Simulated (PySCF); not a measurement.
PySCF input (TPSS/def2-TZVPD):

```python
from pyscf import gto, scf, dft

mol = gto.M(
    atom='''
    F    -0.00000000   -0.00000000   -1.22923556
    B     0.00000000    0.00000000    0.00000000
    F     0.00000000    0.00000000    1.22923556
    ''',
    basis='def2-tzvpd',
    charge=1,
    spin=0,
    verbose=4,
)

mf = dft.RKS(mol, xc='tpss').density_fit(auxbasis='def2-universal-jkfit')
mf.grids.level = 3
mf.conv_tol = 1e-9
mf.max_cycle = 100
mf.max_memory = 1500
mf.kernel()
if not mf.converged:
    mf = mf.newton()
    mf.kernel(mf.make_rdm1())
mf.analyze()
```

Output:

```
PySCF version 2.14.0

[INPUT] verbose = 4
[INPUT] num. atoms = 3
[INPUT] num. electrons = 22
[INPUT] charge = 1
[INPUT] spin (= nelec alpha-beta = 2S) = 0
[INPUT] symmetry False subgroup None
[INPUT] Mole.unit = angstrom
[INPUT] Symbol           X                Y                Z      unit          X                Y                Z       unit  Magmom
[INPUT]  1 F      0.000000000000   0.000000000000  -1.229235560000 AA    0.000000000000   0.000000000000  -2.322918550976 Bohr   0.0
[INPUT]  2 B      0.000000000000   0.000000000000   0.000000000000 AA    0.000000000000   0.000000000000   0.000000000000 Bohr   0.0
[INPUT]  3 F      0.000000000000   0.000000000000   1.229235560000 AA    0.000000000000   0.000000000000   2.322918550976 Bohr   0.0

nuclear repulsion = 56.1793266256144
number of shells = 41
number of NR pGTOs = 162
number of NR cGTOs = 117
basis = def2-tzvpd
ecp = {}

******** <class 'pyscf.df.df_jk.DFRKS'> ********
method = DFRKS
initial guess = minao
damping factor = 0
level_shift factor = 0
DIIS = <class 'pyscf.scf.diis.CDIIS'>
diis_start_cycle = 1
diis_space = 8
diis_damp = 0
SCF conv_tol = 1e-09
SCF conv_tol_grad = None
SCF max_cycles = 100
direct_scf = False
XC library pyscf.dft.libxc version 7.1.2
    S. Lehtola, C. Steigemann, M. J. T. Oliveira, and M. A. L. Marques,  SoftwareX 7, 1–5 (2018)
XC functionals = tpss
    J. Tao, J. P. Perdew, V. N. Staroverov, and G. E. Scuseria,  Phys. Rev. Lett. 91, 146401 (2003)
    J. P. Perdew, J. Tao, V. N. Staroverov, and G. E. Scuseria,  J. Chem. Phys. 120, 6898 (2004)
    J. Tao, J. P. Perdew, V. N. Staroverov, and G. E. Scuseria,  Phys. Rev. Lett. 91, 146401 (2003)
    J. P. Perdew, J. Tao, V. N. Staroverov, and G. E. Scuseria,  J. Chem. Phys. 120, 6898 (2004)
radial grids:
    Treutler-Ahlrichs [JCP 102, 346 (1995); DOI:10.1063/1.469408] (M4) radial grids

becke partition: Becke, JCP 88, 2547 (1988); DOI:10.1063/1.454033
pruning grids: <function nwchem_prune>
grids dens level: 3
symmetrized grids: False
atomic radii adjust function: <function treutler_atomic_radii_adjust>
small_rho_cutoff = 0
Set gradient conv threshold to 3.16228e-05
Initial guess from minao.
tot grids = 42576
init E= -225.115789237359
  HOMO = -0.508360089302812  LUMO = -0.0813459800281677  gap/eV = 11.61965
cycle= 1 E= -224.305859213266  delta_E= 0.81  |g|= 0.605  |ddm|= 1.52
  HOMO = -0.691844625320731  LUMO = -0.353098913928033  gap/eV = 9.21774
cycle= 2 E= -224.102042287044  delta_E= 0.204  |g|= 1.32  |ddm|= 0.91
  HOMO = -0.772611328850873  LUMO = -0.349964765282502  gap/eV = 11.50080
cycle= 3 E= -224.369469175402  delta_E= -0.267  |g|= 0.0523  |ddm|= 0.583
  HOMO = -0.75867284676352  LUMO = -0.339665406059644  gap/eV = 11.40177
cycle= 4 E= -224.369881993728  delta_E= -0.000413  |g|= 0.0104  |ddm|= 0.0418
  HOMO = -0.759095822576994  LUMO = -0.340829505376176  gap/eV = 11.38161
cycle= 5 E= -224.369899013062  delta_E= -1.7e-05  |g|= 0.00234  |ddm|= 0.0072
  HOMO = -0.759361492526436  LUMO = -0.340957953729967  gap/eV = 11.38534
cycle= 6 E= -224.369899770904  delta_E= -7.58e-07  |g|= 0.000244  |ddm|= 0.00137
  HOMO = -0.759352348688403  LUMO = -0.340936005769053  gap/eV = 11.38569
cycle= 7 E= -224.369899782139  delta_E= -1.12e-08  |g|= 3.69e-05  |ddm|= 0.000269
  HOMO = -0.759345769029731  LUMO = -0.340932828054979  gap/eV = 11.38560
cycle= 8 E= -224.369899782337  delta_E= -1.98e-10  |g|= 5.44e-07  |ddm|= 1.5e-05
  HOMO = -0.759345958057339  LUMO = -0.340932976028923  gap/eV = 11.38560
Extra cycle  E= -224.369899782337  delta_E= 1.71e-13  |g|= 5.9e-07  |ddm|= 6.5e-07
converged SCF energy = -224.369899782337
**** SCF Summaries ****
Total Energy =                        -224.369899782337228
Nuclear Repulsion Energy =              56.179326625614380
One-electron Energy =                 -414.709712213152784
Two-electron Energy =                  134.160485805201176
Two-electron Coulomb Energy =          158.900898679128943
DFT Exchange-Correlation Energy =      -24.740412873927774
HOMO-LUMO gap [eV] =                    11.385597169754544
**** MO energy ****
MO #1   energy= -24.8203803625598  occ= 2
MO #2   energy= -24.8203760535122  occ= 2
MO #3   energy= -7.11385383705872  occ= 2
MO #4   energy= -1.55190686045573  occ= 2
MO #5   energy= -1.54508142817146  occ= 2
MO #6   energy= -0.875380085537719 occ= 2
MO #7   energy= -0.866594003168757 occ= 2
MO #8   energy= -0.811706356365705 occ= 2
MO #9   energy= -0.811706356365699 occ= 2
MO #10  energy= -0.759345958057364 occ= 2
MO #11  energy= -0.759345958057339 occ= 2
MO #12  energy= -0.340932976028923 occ= 0
MO #13  energy= -0.330659512310796 occ= 0
MO #14  energy= -0.330659512310776 occ= 0
MO #15  energy= -0.125441792838466 occ= 0
MO #16  energy= -0.117308693555603 occ= 0
MO #17  energy= -0.104621652172367 occ= 0
MO #18  energy= -0.104621652172334 occ= 0
MO #19  energy= -0.0684454474238555 occ= 0
MO #20  energy= -0.0684454419555994 occ= 0
MO #21  energy= -0.050733740007248 occ= 0
MO #22  energy= -0.0502376630164461 occ= 0
MO #23  energy= -0.0502376630164051 occ= 0
MO #24  energy= 0.0165011752904465 occ= 0
MO #25  energy= 0.0343546953341221 occ= 0
MO #26  energy= 0.0575465949146004 occ= 0
MO #27  energy= 0.0575465949146183 occ= 0
MO #28  energy= 0.113045951814095  occ= 0
MO #29  energy= 0.113045951814105  occ= 0
MO #30  energy= 0.122649975207879  occ= 0
MO #31  energy= 0.126511958980159  occ= 0
MO #32  energy= 0.179658934218408  occ= 0
MO #33  energy= 0.203115146290602  occ= 0
MO #34  energy= 0.203115146432649  occ= 0
MO #35  energy= 0.233192183133107  occ= 0
MO #36  energy= 0.233192403228062  occ= 0
MO #37  energy= 0.313252659777351  occ= 0
MO #38  energy= 0.331033099070835  occ= 0
MO #39  energy= 0.331033099070836  occ= 0
MO #40  energy= 0.348389267804997  occ= 0
MO #41  energy= 0.348389267805019  occ= 0
MO #42  energy= 0.386194686040363  occ= 0
MO #43  energy= 0.400876273602924  occ= 0
MO #44  energy= 0.437194681502186  occ= 0
MO #45  energy= 0.437194681502188  occ= 0
MO #46  energy= 0.464090713551554  occ= 0
MO #47  energy= 0.46409072062804   occ= 0
MO #48  energy= 0.60327287320221   occ= 0
MO #49  energy= 0.617022340662976  occ= 0
MO #50  energy= 0.617022340662989  occ= 0
MO #51  energy= 0.738679719000451  occ= 0
MO #52  energy= 0.740576279523553  occ= 0
MO #53  energy= 0.792899911116386  occ= 0
MO #54  energy= 0.792899911116478  occ= 0
MO #55  energy= 0.799360691061701  occ= 0
MO #56  energy= 0.947908808318104  occ= 0
MO #57  energy= 0.947908808318187  occ= 0
MO #58  energy= 1.15966406037816   occ= 0
MO #59  energy= 1.25013818451449   occ= 0
MO #60  energy= 1.33429700332156   occ= 0
MO #61  energy= 1.33429700332158   occ= 0
MO #62  energy= 1.34797869338602   occ= 0
MO #63  energy= 1.34797968920697   occ= 0
MO #64  energy= 1.35943742473182   occ= 0
MO #65  energy= 1.45006417542148   occ= 0
MO #66  energy= 1.45006625387488   occ= 0
MO #67  energy= 1.53009499964101   occ= 0
MO #68  energy= 1.53009499964103   occ= 0
MO #69  energy= 1.71978275178105   occ= 0
MO #70  energy= 1.71978275178107   occ= 0
MO #71  energy= 1.93048289777524   occ= 0
MO #72  energy= 1.93048683078491   occ= 0
MO #73  energy= 2.09509740167214   occ= 0
MO #74  energy= 2.1517811478348    occ= 0
MO #75  energy= 2.16426085673055   occ= 0
MO #76  energy= 2.1642623757811    occ= 0
MO #77  energy= 2.51947028372748   occ= 0
MO #78  energy= 2.5194702837275    occ= 0
MO #79  energy= 2.65967861508079   occ= 0
MO #80  energy= 2.65967861508087   occ= 0
MO #81  energy= 2.71295456927108   occ= 0
MO #82  energy= 2.7284597610457    occ= 0
MO #83  energy= 3.37027281830382   occ= 0
MO #84  energy= 3.37027281830391   occ= 0
MO #85  energy= 3.62839512651751   occ= 0
MO #86  energy= 3.62839512651753   occ= 0
MO #87  energy= 3.76941110133117   occ= 0
MO #88  energy= 4.02100760318345   occ= 0
MO #89  energy= 4.41217498720258   occ= 0
MO #90  energy= 4.95940488677753   occ= 0
MO #91  energy= 6.46135292295062   occ= 0
MO #92  energy= 6.46135292295064   occ= 0
MO #93  energy= 6.49159071451055   occ= 0
MO #94  energy= 6.49159071451059   occ= 0
MO #95  energy= 6.50270387602854   occ= 0
MO #96  energy= 6.50275411538512   occ= 0
MO #97  energy= 6.75722247450483   occ= 0
MO #98  energy= 6.75728503924118   occ= 0
MO #99  energy= 6.80192123481576   occ= 0
MO #100 energy= 6.80192123481577   occ= 0
MO #101 energy= 6.84619358879554   occ= 0
MO #102 energy= 6.91465024650796   occ= 0
MO #103 energy= 6.91465024650799   occ= 0
MO #104 energy= 7.26243517422506   occ= 0
MO #105 energy= 8.01024943496842   occ= 0
MO #106 energy= 8.01063312668923   occ= 0
MO #107 energy= 8.11044022300243   occ= 0
MO #108 energy= 8.11084151108686   occ= 0
MO #109 energy= 8.45100133552313   occ= 0
MO #110 energy= 8.45100133552319   occ= 0
MO #111 energy= 8.57205466904635   occ= 0
MO #112 energy= 8.57205466904635   occ= 0
MO #113 energy= 8.79470991709625   occ= 0
MO #114 energy= 8.81490732886147   occ= 0
MO #115 energy= 16.5088058346483   occ= 0
MO #116 energy= 57.329479879772    occ= 0
MO #117 energy= 57.6048267031054   occ= 0
 ** Mulliken pop on meta-lowdin orthogonal AOs  **
 ** Mulliken pop  **
pop of  0 F 1s            1.99997
pop of  0 F 2s            1.74064
pop of  0 F 3s            0.00247
pop of  0 F 4s            0.00070
pop of  0 F 5s            0.00044
pop of  0 F 6s            0.00042
pop of  0 F 2px           1.78155
pop of  0 F 2py           1.78155
pop of  0 F 2pz           1.70529
pop of  0 F 3px           0.00543
pop of  0 F 3py           0.00543
pop of  0 F 3pz           0.00082
pop of  0 F 4px           0.00124
pop of  0 F 4py           0.00124
pop of  0 F 4pz           0.00086
pop of  0 F 5px           0.00037
pop of  0 F 5py           0.00037
pop of  0 F 5pz           0.00096
pop of  0 F 3dxy          0.00000
pop of  0 F 3dyz          0.00384
pop of  0 F 3dz^2         0.00996
pop of  0 F 3dxz          0.00384
pop of  0 F 3dx2-y2       0.00000
pop of  0 F 4dxy          0.00000
pop of  0 F 4dyz          0.00063
pop of  0 F 4dz^2         0.00311
pop of  0 F 4dxz          0.00063
pop of  0 F 4dx2-y2       0.00000
pop of  0 F 5dxy          0.00000
pop of  0 F 5dyz          0.00008
pop of  0 F 5dz^2         0.00035
pop of  0 F 5dxz          0.00008
pop of  0 F 5dx2-y2       0.00000
pop of  0 F 4f-3          0.00000
pop of  0 F 4f-2          0.00000
pop of  0 F 4f-1          0.00016
pop of  0 F 4f+0          0.00050
pop of  0 F 4f+1          0.00016
pop of  0 F 4f+2          0.00000
pop of  0 F 4f+3          0.00000
pop of  1 B 1s            1.99965
pop of  1 B 2s            0.44684
pop of  1 B 3s            0.00979
pop of  1 B 4s            0.00128
pop of  1 B 5s            0.00222
pop of  1 B 6s            0.00011
pop of  1 B 2px           0.38461
pop of  1 B 2py           0.38461
pop of  1 B 2pz           0.57345
pop of  1 B 3px           0.01977
pop of  1 B 3py           0.01977
pop of  1 B 3pz           0.02050
pop of  1 B 4px           0.00006
pop of  1 B 4py           0.00006
pop of  1 B 4pz           0.00848
pop of  1 B 3dxy          0.00000
pop of  1 B 3dyz          0.00302
pop of  1 B 3dz^2         0.00095
pop of  1 B 3dxz          0.00302
pop of  1 B 3dx2-y2       0.00000
pop of  1 B 4dxy          0.00000
pop of  1 B 4dyz          0.00356
pop of  1 B 4dz^2         0.00017
pop of  1 B 4dxz          0.00356
pop of  1 B 4dx2-y2       0.00000
pop of  1 B 5dxy          0.00000
pop of  1 B 5dyz          0.00102
pop of  1 B 5dz^2         0.00110
pop of  1 B 5dxz          0.00102
pop of  1 B 5dx2-y2       0.00000
pop of  1 B 4f-3          0.00000
pop of  1 B 4f-2          0.00000
pop of  1 B 4f-1          0.00136
pop of  1 B 4f+0          0.00249
pop of  1 B 4f+1          0.00136
pop of  1 B 4f+2          0.00000
pop of  1 B 4f+3          0.00000
pop of  2 F 1s            1.99997
pop of  2 F 2s            1.74064
pop of  2 F 3s            0.00247
pop of  2 F 4s            0.00070
pop of  2 F 5s            0.00044
pop of  2 F 6s            0.00042
pop of  2 F 2px           1.78155
pop of  2 F 2py           1.78155
pop of  2 F 2pz           1.70529
pop of  2 F 3px           0.00543
pop of  2 F 3py           0.00543
pop of  2 F 3pz           0.00082
pop of  2 F 4px           0.00124
pop of  2 F 4py           0.00124
pop of  2 F 4pz           0.00086
pop of  2 F 5px           0.00037
pop of  2 F 5py           0.00037
pop of  2 F 5pz           0.00096
pop of  2 F 3dxy          0.00000
pop of  2 F 3dyz          0.00384
pop of  2 F 3dz^2         0.00996
pop of  2 F 3dxz          0.00384
pop of  2 F 3dx2-y2       0.00000
pop of  2 F 4dxy          0.00000
pop of  2 F 4dyz          0.00063
pop of  2 F 4dz^2         0.00311
pop of  2 F 4dxz          0.00063
pop of  2 F 4dx2-y2       0.00000
pop of  2 F 5dxy          0.00000
pop of  2 F 5dyz          0.00008
pop of  2 F 5dz^2         0.00035
pop of  2 F 5dxz          0.00008
pop of  2 F 5dx2-y2       0.00000
pop of  2 F 4f-3          0.00000
pop of  2 F 4f-2          0.00000
pop of  2 F 4f-1          0.00016
pop of  2 F 4f+0          0.00050
pop of  2 F 4f+1          0.00016
pop of  2 F 4f+2          0.00000
pop of  2 F 4f+3          0.00000
 ** Mulliken atomic charges  **
charge of    0F =     -0.05309
charge of    1B =      1.10618
charge of    2F =     -0.05309

WARN: System has nonzero charge 1; the dipole moment is origin-dependent.
Location of origin: [0. 0. 0.]

Dipole moment(X, Y, Z, Debye): -0.00000,  0.00000,  0.00000
```
